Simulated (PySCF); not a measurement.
The complex [Co(NCO)4]2- (charge -2) contains Co(II), shell d7. The structure is a PBE0-D3(BJ)/def2-SVP, IEF-PCM water geometry optimised for multiplicity 4; coordination tetrahedral, point group C1, metal–donor distances 1.97 Å.

```
13

Co    0.0000    0.0000    0.0000
N     1.1404    1.1366    1.1391
C     1.8222    1.8188    1.8326
O     2.5106    2.5073    2.5319
N     1.1376   -1.1396   -1.1353
C     1.8226   -1.8262   -1.8211
O     2.5141   -2.5185   -2.5131
N    -1.1343   -1.1426    1.1392
C    -1.8342   -1.8114    1.8278
O    -2.5397   -2.4883    2.5214
N    -1.1354    1.1378   -1.1394
C    -1.8150    1.8427   -1.8118
O    -2.5008    2.5517   -2.4924
```

Method (PySCF 2.14, density fitting): CASSCF(7,5) with orbitals averaged over all microstates of the shell, strongly contracted NEVPT2 on the averaged canonical orbitals; basis x2c-TZVPall on the metal, x2c-SVPall elsewhere; spin-free X2C; IEF-PCM water; spin-orbit coupling by state interaction with the mean-field operator over all roots.

(1) Which term lies lowest, and with what spin?

(2) List the excited states of the same spin.

(3) Which is the lowest state of another spin?

(4) What ligand-field parameters describe the result?

(5) What are the magnetic parameters?

NEVPT2 lifts 4T2-like from 3841 to 4682 cm⁻¹; on the d shell alone such lifts tend to overshoot. Gaps between spin states lean to high spin in this active space.

The job took 25 s on one thread of Arm Neoverse V2 (shared host), with 216 basis functions and a peak of 1.1 GiB, launched as `OMP_NUM_THREADS=1 python lf_run.py task.json out`.

## Answers

(1) 4A2-like (S = 3/2, orbital degeneracy 1), with 4.0 electrons in the lower (e-type) set and 3.0 in the upper (t2-type) set, by NEVPT2.

(2) By NEVPT2, the lowest six: 4T2-like at 4667 cm⁻¹; 4T2-like at 4682 cm⁻¹; 4T2-like at 4696 cm⁻¹; 4T1-like at 8072 cm⁻¹ (1239 nm); 4T1-like at 8106 cm⁻¹ (1234 nm); 4T1-like at 8128 cm⁻¹ (1230 nm). The strongest, at 8106 cm⁻¹, has f = 5.1e-05.

(3) 2E-like at 18718 cm⁻¹ by NEVPT2; CASSCF alone puts it at 20137 cm⁻¹ above the same ground state.

(4) At CASSCF level (the NEVPT2 levels don't fit a ligand-field model well): orbital energies 0, 8, 3843, 3857, 3880 cm⁻¹; 10Dq = 3856 cm⁻¹ (difference of the means of the two sets); B = 1170 cm⁻¹; C = 4379 cm⁻¹; B over its free-ion value at the same level 0.936; rms of the fit 120 cm⁻¹; ζ = 508 cm⁻¹ (free ion 526).

(5) The ground multiplet follows a spin Hamiltonian with S = 3/2, g = 2.257, 2.258, 2.259, D = -0.16 cm⁻¹, E/|D| = 0.21 (spin-orbit part alone); the lowest levels hold 98 % of the spin-free ground state. μeff is 4.48 μB at 300 K and 4.38 μB at 10 K; the spin-only value is 3.88 μB.
